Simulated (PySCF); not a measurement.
`C=Cn1nccc1CC`, C7H10N2

Geometry:
```csv
atom,x (Å),y (Å),z (Å)
C1,2.688,-1.272,0.292
C2,1.445,-0.997,-0.074
N3,0.878,0.263,0.055
N4,1.578,1.277,0.577
C5,0.781,2.321,0.560
C6,-0.469,1.990,0.013
C7,-0.378,0.655,-0.308
C8,-1.409,-0.249,-0.890
C9,-2.125,-1.055,0.198
H10,3.097,-2.259,0.179
H11,3.314,-0.508,0.715
H12,0.788,-1.739,-0.502
H13,1.119,3.267,0.935
H14,-1.311,2.636,-0.128
H15,-2.139,0.365,-1.419
H16,-0.955,-0.928,-1.616
H17,-2.877,-1.702,-0.247
H18,-1.420,-1.671,0.753
H19,-2.616,-0.384,0.899
```

Method used: GIAO PW91/STO-3G magnetisability, rotational g tensor and spin-rotation constants, non-relativistic, gas phase (PySCF). Geometry: GFN2-xTB.

(1) Give the nuclear spin-rotation constants along the inertial axes (H = +C I·J) beside the isotropic shieldings.

Answers

(1) Rotational constants 2.1898, 1.6384, 1.0084 GHz. A star marks the isotopologue with that one atom substituted, in its own axes.
```csv
atom,isotope,Caa (kHz),Cbb (kHz),Ccc (kHz),mean (kHz),σ (ppm)
N3,14N,0.167,0.150,0.039,0.118,162.2
N4,14N,0.229,0.352,0.040,0.207,49.0
H10,1H,-0.198,0.095,-0.116,-0.073,27.9
H11,1H,-0.048,-0.022,-0.097,-0.056,27.2
H12,1H,-0.076,0.006,-0.102,-0.058,26.7
H13,1H,-0.177,0.120,-0.102,-0.053,25.9
H14,1H,0.017,-0.050,-0.113,-0.049,27.3
H15,1H,-0.071,-0.121,-0.085,-0.092,30.6
H16,1H,-0.212,-0.067,-0.060,-0.113,30.9
H17,1H,-0.082,-0.111,-0.105,-0.099,31.8
H18,1H,-0.111,-0.124,-0.088,-0.108,32.1
H19,1H,-0.216,-0.082,-0.064,-0.121,32.0
C1,13C*,0.439,0.456,0.056,0.317,140.5
C2,13C*,0.415,0.506,0.093,0.338,127.9
C5,13C*,0.505,0.485,0.097,0.362,121.4
C6,13C*,0.561,0.375,0.077,0.338,135.5
C7,13C*,0.623,0.399,0.110,0.377,118.9
C8,13C*,0.182,0.139,0.070,0.130,205.6
C9,13C*,0.161,0.117,0.069,0.115,211.2
```
For the geometry as given, no vibrational averaging.

Time and hardware: the PySCF run behind this (19 atoms in its input) took 14 s of wall time on one thread of Arm Neoverse V1, with a peak memory of 0.43 GiB. The host was shared, so the time is rough.
